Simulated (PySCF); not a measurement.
A TDDFT job was run through a driver script with this input:

```
{"job": {"kind": "uv", "xc": "PBE0", "basis": "def2-SVPD", "nstates": 6, "ntriplets": 2}, "charge": 0, "multiplicity": 1}
N      4.091984     0.023447     0.644728
C      2.960155     0.017676     0.466225
C      1.562271     0.010106     0.245419
C      0.880382     1.217766     0.075552
C     -0.480907     1.203202    -0.139035
C     -1.175274    -0.007658    -0.186744
C     -2.628898    -0.003168    -0.417128
O     -3.300060     0.982347    -0.576080
C     -0.487326    -1.209584    -0.016519
C      0.875177    -1.205516     0.198919
H      1.425470     2.149078     0.114066
H     -1.035650     2.119727    -0.274183
H     -3.080364    -1.015040    -0.434600
H     -1.028408    -2.144087    -0.054432
H      1.417034    -2.130305     0.331898
```

Computed with TDDFT PBE0/def2-SVPD, vertical, gas phase, core orbitals frozen in the response (PySCF 2.14.0, density-fitted response routines). Job line and output are in the format of a driver script around the code.

Question: Give the output.

Answer: 
```
coarse grid: 13936 points
cycle   1  E = -436.7959360285  dE =  1.878e+00  |g| = 7.950e-01  |ddm| = 1.678e+01
cycle   2  E = -436.2454625865  dE =  5.505e-01  |g| = 1.808e+00  |ddm| = 6.734e+00
cycle   3  E = -436.9336589457  dE = -6.882e-01  |g| = 1.071e-01  |ddm| = 5.055e+00
cycle   4  E = -436.9353965686  dE = -1.738e-03  |g| = 7.511e-02  |ddm| = 8.579e-01
cycle   5  E = -436.9367296024  dE = -1.333e-03  |g| = 2.683e-02  |ddm| = 2.752e-01
cycle   6  E = -436.9368739178  dE = -1.443e-04  |g| = 8.744e-03  |ddm| = 7.194e-02
cycle   7  E = -436.9368888368  dE = -1.492e-05  |g| = 2.964e-03  |ddm| = 2.341e-02
cycle   8  E = -436.9368907372  dE = -1.900e-06  |g| = 1.104e-03  |ddm| = 1.110e-02
final grid: 138728 points
cycle   9  E = -437.0039416131  dE = -2.517e-05  |g| = 1.058e-02  |ddm| = 3.182e-01
cycle  10  E = -437.0038819240  dE =  5.969e-05  |g| = 2.024e-02  |ddm| = 9.751e-02
cycle  11  E = -437.0039656153  dE = -8.369e-05  |g| = 2.169e-03  |ddm| = 4.927e-02
cycle  12  E = -437.0039666434  dE = -1.028e-06  |g| = 4.757e-04  |ddm| = 8.216e-03
cycle  13  E = -437.0039666931  dE = -4.969e-08  |g| = 1.744e-04  |ddm| = 1.719e-03
cycle  14  E = -437.0039666992  dE = -6.102e-09  |g| = 8.229e-05  |ddm| = 6.352e-04
cycle  15  E = -437.0039667006  dE = -1.346e-09  |g| = 2.960e-05  |ddm| = 2.184e-04
cycle  16  E = -437.0039667008  dE = -2.123e-10  |g| = 8.441e-06  |ddm| = 1.053e-04
converged SCF energy = -437.0039667008

Static polarisability (au): isotropic 102.735, principal 53.848 94.863 159.493

Singlet excitations
state   eV       nm        f      main configurations
  1   3.5061    353.6   0.00010   H->L 0.93
  2   4.7118    263.1   0.02754   H-2->L 0.81, H-1->L+1 0.15
  3   4.9604    249.9   0.46693   H-1->L 0.92
  4   5.6551    219.2   0.00008   H->L+1 0.99
  5   5.8573    211.7   0.00000   H-3->L 0.94
  6   6.1983    200.0   0.00070   H->L+2 0.88

Triplet excitations (Tamm-Dancoff, eV): 3.0009 3.2851
```

One conformer (not necessarily the lowest) at the GFN2-xTB geometry, without solvent, vibrations or thermal averaging.

The species is 4-cyanobenzaldehyde (`c1(ccc(C=O)cc1)C#N`).

The SCF starts on a coarse grid; the energy jumps when the final grid takes over, and dE counts afresh there. H and L stand for HOMO and LUMO.

Shape of the structure used: `[N:1]#[C:2][c:3]1[cH:4][cH:5][c:6]([CH:7]=[O:8])[cH:9][cH:10]1`: C5–C6–C7–O8 0°.

Cost: the TDDFT PBE0/def2-SVPD run behind this (15 atoms in its input) took 81 s of wall time on one thread of Arm Neoverse N1, with a peak memory of 0.92 GiB. The host was shared with other jobs, which can slow a run.
